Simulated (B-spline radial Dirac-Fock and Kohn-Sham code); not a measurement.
## Neutral neptunium: differential elastic cross section for electrons at 5 keV

Level of theory: relativistic (Dirac) partial waves in the static field of the Dirac-Fock atom with Furness-McCarthy exchange, without polarisation or absorption potentials; a B-spline atomic structure program.

```csv
θ (°),dσ/dΩ (Å²/sr),Sherman function
0,183,0.000
1,144,0.000
2,81.2,0.000
3,42.4,0.000
5,13.8,0.000
7,5.54,0.001
10,1.93,0.000
15,0.594,-0.004
20,0.266,-0.010
25,0.143,-0.008
30,0.0855,0.007
40,0.0388,0.054
50,0.0206,0.039
60,0.0128,-0.084
70,0.0101,-0.168
80,0.00925,-0.087
90,0.00840,0.080
100,0.00652,0.254
110,0.00402,0.385
120,0.00239,0.190
130,0.00341,-0.314
140,0.00807,-0.293
150,0.0158,-0.186
160,0.0245,-0.107
170,0.0314,-0.049
180,0.0340,0.000
```

Problem. What integrated cross sections go with this distribution?

Solution. The total elastic cross section is 1.87 Å², the first transport cross section 0.141 Å² and the second, weighted with (3/2) sin²θ, 0.173 Å². The mean deflection is ⟨1 − cos θ⟩ = 0.0752, and 2.7 % of the collisions scatter beyond 90°.

On this grid of angles the cross section has a minimum near 120°.

Values without a named source are computed, but for edge energies of neutral atoms, which are taken from tables.
